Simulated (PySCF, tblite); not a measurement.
Isomers of C4H4O3Si, one GFN2-xTB conformer each. Single-point energies are computed at PBE0/pcSseg-1 (PySCF, gas phase, no added dispersion term), electronic only.

Question: Rank them by PBE0/pcSseg-1 energy, lowest first (kcal/mol).
A. `O=C=C1CC(=O)[SiH2]O1`
B. `[O:1]=[CH:2][O:3][C:4]1=[CH:5][SiH2:6][C:7]1=[O:8]` with O1–C2–O3–C4 0°, C2–O3–C4–C5 1°

Answer: A (0.0), B (3.9).

As drawn, the lower has cumulated double bonds and an Si–O bond, which the higher lacks; the higher has a four-membered ring and a C(=O)–O unit, which the lower lacks. GFN2-xTB itself gives, in the same order: 0.0, 36.5. Both levels put the same isomer lowest.

Which frontier levels, dipoles and rotational constants go with these structures?

```csv
SMILES,"HOMO (eV, PBE0/pcSseg-1)",LUMO (eV),dipole (D),"A, B, C (MHz)"
O=C=C1CC(=O)[SiH2]O1,-6.27,-1.75,1.05,"3540, 1178, 898.7"
O=COC1=C[SiH2]C1=O,-7.15,-2.00,1.65,"3384, 1205, 898.0"
```

What happens when harmonic zero-point energies from GFN2-xTB frequencies are added?

```tsv
SMILES	ZPE (kcal/mol)	electronic (kcal/mol)	with ZPE (kcal/mol)
O=C=C1CC(=O)[SiH2]O1	43.7	0.0	0.0
O=COC1=C[SiH2]C1=O	43.2	3.9	3.5
```

The zero-point energies span 0.5 kcal/mol. The order is unchanged.

Wall time of the runs with 12 atoms in the input: PBE0/pcSseg-1 NMR shielding in PySCF (2 runs), 68 to 69 s each. They ran on one thread of Intel Xeon at 2.5 GHz. Each time covers all that its run computed. The hosts were shared with other jobs.
